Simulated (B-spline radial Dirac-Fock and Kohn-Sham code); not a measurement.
**Bk²⁺: L3-M23M23 lines in intermediate coupling**

System: the Bk²⁺ ion, configuration [Rn] 5f9.

The run's input, task.json:

```json
{"items": [{
  "Z": 97,
  "q": 2,
  "cfg": [[1, 0, 2], [2, 0, 2], [2, 1, 6], [3, 0, 2], [3, 1, 6], [3, 2, 10], [4, 0, 2], [4, 1, 6], [4, 2, 10], [4, 3, 14], [5, 0, 2], [5, 1, 6], [5, 2, 10], [5, 3, 9], [6, 0, 2], [6, 1, 6]],
  "A": 247,
  "rrms": 5.8153,
  "do": ["binding", "quiet", "double"]
}]}
```

Run with: `python xray_run.py task.json out`

Model: ΔSCF Dirac-Fock with Breit, self-energy and vacuum polarisation, finite nucleus, configuration average. Program: a B-spline atomic structure program. The two-hole levels come from diagonalising the Coulomb interaction among the jj configurations; intensities are independent-particle Coulomb rates. Kinetic energies are from the vacuum level. Electron correlation is not included. Open outer shells are spectators and are not coupled to the holes.

| kinetic energy (eV) | J | leading jj holes (weight) | leading LS term (weight) | intensity (%) |
| --- | --- | --- | --- | --- |
| 7007.1 | 0 | M2M2 (1.00) | ³P0 (0.66) | 0.0 |
| 8184.7 | 2 | M2M3 (1.00) | ¹D2 (0.67) | 33.5 |
| 8197.7 | 1 | M2M3 (1.00) | ³P1 (1.00) | 14.7 |
| 9334.8 | 0 | M3M3 (1.00) | ¹S0 (0.66) | 12.3 |
| 9361.1 | 2 | M3M3 (1.00) | ³P2 (0.67) | 39.5 |

The strongest line, by its leading LS label ³P2, lies at 9361.1 eV. The mean weight of the leading component is 1.00 in jj and 0.73 in LS coupling, so jj labels describe these levels better.

Values without a named source are computed, but for edge energies of neutral atoms, which are taken from tables.
